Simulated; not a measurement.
Reactions of `CB(Cl)N([SiH3])[SiH3]`.

Gas-phase electronic energies from the program, PBE0-D4/def2-TZVP geometries. CBS: MP2 limit from def2 TZ/QZ plus the TZ coupled-cluster correction, frozen cores. This one scheme is used for every species. Functionals use def2-TZVPP. B3LYP here is the variant with VWN-RPA as its local correlation; programs differ in this. For Mg, Se outer-core shells are correlated without core-valence functions, which leaves a few kJ/mol of doubt a bond. Scalar relativity is left out up to krypton. One conformer a species, not always the lowest.

| reaction | CCSD(T)/CBS(def2) (kcal/mol) |
| --- | --- |
| `CB(Cl)N([SiH3])[SiH3]` + `[SiH3][N]([SiH3])[Mg][Cl]` → `CB(Cl)Cl` + `[SiH3][N]([SiH3])[Mg][N]([SiH3])[SiH3]` | 28.4 |
| `CB(Cl)N([SiH3])[SiH3]` + `B[SiH2]F` → `BB(C)Cl` + `F[SiH2]N([SiH3])[SiH3]` | 4.7 |
| `CB(Cl)N([SiH3])[SiH3]` + `CCC` → `CBN([SiH3])[SiH3]` + `CC(C)Cl` | ? |
| `CB(Cl)N([SiH3])[SiH3]` + `O[SiH3]` → `CB(Cl)[SiH2]O` + `[SiH3]N[SiH3]` | 32.8 |
| `CB(Cl)N([SiH3])[SiH3]` + `BCBO` → `BCB(C)Cl` + `OBN([SiH3])[SiH3]` | ? |
| `CB(Cl)N([SiH3])[SiH3]` + `FB[SiH3]` → `CB([SiH3])Cl` + `FBN([SiH3])[SiH3]` | -5.2 |
| `CB(Cl)N([SiH3])[SiH3]` + `[CH3][Zn][CH2]F` → `CB(Cl)CF` + `[CH3][Zn][N]([SiH3])[SiH3]` | 4.3 |
| `CB(Cl)N([SiH3])[SiH3]` + `CB[SiH3]` → `CB(Cl)B[SiH3]` + `CN([SiH3])[SiH3]` | ? |
| `CB(Cl)N([SiH3])[SiH3]` + `C[SeH]` → `CB(Cl)[SeH]` + `CN([SiH3])[SiH3]` | 17.5 |

**Question.** Fill in the missing values. (Estimate.)

**Answer.** The calculation gave: `CB(Cl)N([SiH3])[SiH3]` + `CCC` → `CBN([SiH3])[SiH3]` + `CC(C)Cl`: +33.5 kcal/mol; `CB(Cl)N([SiH3])[SiH3]` + `BCBO` → `BCB(C)Cl` + `OBN([SiH3])[SiH3]`: -0.9 kcal/mol; `CB(Cl)N([SiH3])[SiH3]` + `CB[SiH3]` → `CB(Cl)B[SiH3]` + `CN([SiH3])[SiH3]`: +48.2 kcal/mol.

Largest T1 diagnostic: 0.014, for `FB[SiH3]`.

Wall-clock times of runs on species here (6 to 19 atoms): PBE0-D4/def2-TZVPP single point (27 runs), 1 to 25 s each on 2 to 4 threads, plus one NVIDIA H100 GPU for 4 of the runs; PBE0-D4/def2-TZVP vibrational analysis (21 runs), 22 s to 7.9 min each on 2 to 4 threads, plus one NVIDIA H100 GPU for 3 of the runs. They ran on various AMD EPYC, Arm Neoverse and Intel Xeon processors (where recorded). Some hosts and some GPUs were shared with other jobs. The program was a development build.
